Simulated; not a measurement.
Results of a calculation; reference values are marked as such.
Lr IV, 100 electrons, occupied as [Rn] 5f14 (the NIST ground configuration).

Level of theory: Dirac Kohn-Sham, LDA (Slater exchange, Perdew-Wang correlation), spin-unpolarised, spherical densities, point nucleus (a radial shooting solver on a logarithmic mesh with Libxc functionals).

Energy parts (eV):
| part | energy |
|---|---|
| total | -1027652.97 |
| kinetic | 1366116.68 |
| electron-nucleus | -2751914.32 |
| Hartree | 373824.34 |
| exchange-correlation | -15679.67 |

Orbitals (lengths in bohr, moments of r in powers of bohr; r(max) is where P^2 peaks):
orbital	occ.	eigenvalue (eV)	<r^4>	<r^2>	r(max)	<1/r>	small-component weight
1s1/2	2	-153762.8	1.036e-07	0.0001858	0.006456	154.6	1.68e-01
2s1/2	2	-30058.79	0.00001319	0.002686	0.04034	40.18	4.05e-02
2p1/2	2	-29068.74	7.267e-06	0.001799	0.02770	39.94	4.06e-02
2p3/2	4	-22229.67	0.00001721	0.002954	0.03821	26.00	3.25e-02
3s1/2	2	-7865.794	0.0004706	0.01754	0.1149	14.33	1.41e-02
3p1/2	2	-7419.932	0.0003909	0.01557	0.1056	14.18	1.41e-02
3p3/2	4	-5797.840	0.0007296	0.02158	0.1262	10.47	1.16e-02
3d3/2	4	-5132.262	0.0004478	0.01595	0.09606	10.38	1.15e-02
3d5/2	6	-4828.915	0.0005297	0.01751	0.1013	9.733	1.10e-02
4s1/2	2	-2147.455	0.009076	0.07964	0.2546	6.129	5.34e-03
4p1/2	2	-1941.134	0.008994	0.07837	0.2498	6.001	5.23e-03
4p3/2	4	-1494.706	0.01557	0.1037	0.2885	4.728	4.29e-03
4d3/2	4	-1179.934	0.01531	0.1001	0.2747	4.560	4.08e-03
4d5/2	6	-1102.381	0.01762	0.1077	0.2852	4.331	3.87e-03
4f5/2	6	-687.1887	0.01577	0.09578	0.2363	4.102	3.52e-03
4f7/2	8	-665.2633	0.01685	0.09920	0.2407	4.017	3.44e-03
5s1/2	2	-522.7136	0.1430	0.3200	0.5144	2.799	1.91e-03
5p1/2	2	-436.2825	0.1634	0.3393	0.5237	2.680	1.80e-03
5p3/2	4	-316.9357	0.2884	0.4502	0.5998	2.185	1.43e-03
5d3/2	4	-193.3966	0.4305	0.5360	0.6307	1.967	1.20e-03
5d5/2	6	-176.0013	0.5072	0.5809	0.6542	1.872	1.12e-03
5f5/2	6	-38.9369	2.605	1.137	0.7565	1.372	6.41e-04
5f7/2	8	-36.2615	3.044	1.219	0.7731	1.328	6.07e-04
6s1/2	2	-96.7562	3.382	1.534	1.071	1.161	4.67e-04
6p1/2	2	-70.4594	5.264	1.884	1.155	1.035	3.78e-04
6p3/2	4	-51.5787	11.13	2.734	1.376	0.8263	2.57e-04

The highest occupied level is 5f7/2 at -36.262 eV. For comparison, the ionisation energy in NIST's Atomic Spectra Database is 43.6 eV (semi-empirical). In exact Kohn-Sham theory the highest level is minus the ionisation energy, but local and semilocal functionals leave it too shallow, through self-interaction and a potential that decays too fast; potentials with the right tail come closer. The density falls to 0.001 e/bohr^3 at r = 3.23 bohr. Summed over all electrons, <r^2> = 46.58 bohr^2, which gives a Langevin (diamagnetic) susceptibility term of -36.9 x 10^-6 cm^3/mol.

Timing: the run behind this took 0.21 s (wall time) on one thread (processor not recorded).
